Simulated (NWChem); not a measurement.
|  | SMILES | formula | geometry optimised at |
|---|---|---|---|
| A | F[SiH](F)N[SiH3] | Si2NH5F2 | B3LYP/6-31G* (spherical d) |
| B | O[Si@@H](NC)F | CH6FNOSi | B3LYP/6-31G* (spherical d) |
| C | F[Si](F)(N)[SiH3] | Si2NH5F2 | B3LYP/6-31G* (spherical d) |
| D | [Si@H](CF)(N)O | CH6FNOSi | B3LYP/6-31G* (spherical d) |

Q: Rank by solvation free energy in water, lowest first, as NWChem gives it at B3LYP/6-31G* with SMD on gas-phase geometries. Flexible species stand in one conformer each, which need not be the lowest.

A: D (-6.0 kcal/mol), B (-4.9 kcal/mol), C (-1.5 kcal/mol), A (0.0 kcal/mol)
